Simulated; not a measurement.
The fermium ion Fm53+, 47 electrons, occupied as [Kr] 4d10 4f1.

All-electron calculation, Dirac Kohn-Sham, exchange-only PBE, spin-unpolarised, spherical densities, finite nucleus; open shells fill j = l - 1/2 first; Fermi nuclear charge, rms radius 5.89 fm (estimated from 0.836 A^(1/3) + 0.57 fm). Program: a radial shooting solver on a logarithmic mesh with Libxc functionals.

Energy parts (eV):
part                   energy
total              -895177.06
kinetic            1166583.02
electron-nucleus  -2238080.85
Hartree             188452.66
exchange            -12131.89

Orbitals (lengths in bohr, moments of r in powers of bohr; <r^-3> diverges for s and p1/2):
[
 {"orbital": "1s1/2", "occ.": "2", "eigenvalue (eV)": "-144802.7", "<r^4>": "1.242e-07", "<r>": "0.01201", "<1/r>": "143.4", "<r^-3>": "-"},
 {"orbital": "2s1/2", "occ.": "2", "eigenvalue (eV)": "-30086.18", "<r^4>": "0.00001608", "<r>": "0.04948", "<1/r>": "37.03", "<r^-3>": "-"},
 {"orbital": "2p1/2", "occ.": "2", "eigenvalue (eV)": "-29226.71", "<r^4>": "8.900e-06", "<r>": "0.03950", "<1/r>": "37.10", "<r^-3>": "-"},
 {"orbital": "2p3/2", "occ.": "4", "eigenvalue (eV)": "-23379.63", "<r^4>": "0.00001965", "<r>": "0.05088", "<1/r>": "25.12", "<r^-3>": "48060"},
 {"orbital": "3s1/2", "occ.": "2", "eigenvalue (eV)": "-9721.917", "<r^4>": "0.0005537", "<r>": "0.1286", "<1/r>": "13.42", "<r^-3>": "-"},
 {"orbital": "3p1/2", "occ.": "2", "eigenvalue (eV)": "-9326.151", "<r^4>": "0.0004593", "<r>": "0.1201", "<1/r>": "13.34", "<r^-3>": "-"},
 {"orbital": "3p3/2", "occ.": "4", "eigenvalue (eV)": "-7927.688", "<r^4>": "0.0008007", "<r>": "0.1397", "<1/r>": "10.18", "<r^-3>": "12640"},
 {"orbital": "3d3/2", "occ.": "4", "eigenvalue (eV)": "-7313.598", "<r^4>": "0.0004916", "<r>": "0.1199", "<1/r>": "10.05", "<r^-3>": "2259"},
 {"orbital": "3d5/2", "occ.": "6", "eigenvalue (eV)": "-7044.048", "<r^4>": "0.0005718", "<r>": "0.1255", "<1/r>": "9.478", "<r^-3>": "1651"},
 {"orbital": "4s1/2", "occ.": "2", "eigenvalue (eV)": "-4266.457", "<r^4>": "0.008768", "<r>": "0.2645", "<1/r>": "6.142", "<r^-3>": "-"},
 {"orbital": "4p1/2", "occ.": "2", "eigenvalue (eV)": "-4085.167", "<r^4>": "0.008446", "<r>": "0.2596", "<1/r>": "6.059", "<r^-3>": "-"},
 {"orbital": "4p3/2", "occ.": "4", "eigenvalue (eV)": "-3642.835", "<r^4>": "0.01297", "<r>": "0.2905", "<1/r>": "4.968", "<r^-3>": "4158"},
 {"orbital": "4d3/2", "occ.": "4", "eigenvalue (eV)": "-3364.251", "<r^4>": "0.01167", "<r>": "0.2785", "<1/r>": "4.836", "<r^-3>": "740.8"},
 {"orbital": "4d5/2", "occ.": "6", "eigenvalue (eV)": "-3279.505", "<r^4>": "0.01298", "<r>": "0.2867", "<1/r>": "4.634", "<r^-3>": "530.4"},
 {"orbital": "4f5/2", "occ.": "1", "eigenvalue (eV)": "-2946.003", "<r^4>": "0.009048", "<r>": "0.2590", "<1/r>": "4.448", "<r^-3>": "147.7"},
 {"orbital": "4f7/2", "occ.": "0", "eigenvalue (eV)": "-2919.398", "<r^4>": "0.009480", "<r>": "0.2626", "<1/r>": "4.373", "<r^-3>": "137.4"}
]

The highest occupied level is 4f5/2 at -2946.0 eV. For comparison, the ionisation energy in NIST's Atomic Spectra Database is 2950 eV (theoretical). In exact Kohn-Sham theory the highest level is minus the ionisation energy, but local and semilocal functionals leave it too shallow, through self-interaction and a potential that decays too fast; potentials with the right tail come closer. The electron density at the nucleus is 1.216e+07 e/bohr^3. Summed over all electrons, <r^2> = 2.055 bohr^2, which gives a Langevin (diamagnetic) susceptibility term of -1.63 x 10^-6 cm^3/mol. The density falls to 0.001 e/bohr^3 at r = 0.82 bohr.

Beside tabulated values, note that spin-unpolarised runs miss the spin-polarisation part of the exchange energy of open shells.

Cost: the run behind this took 0.11 s of wall time on one thread (processor not recorded).
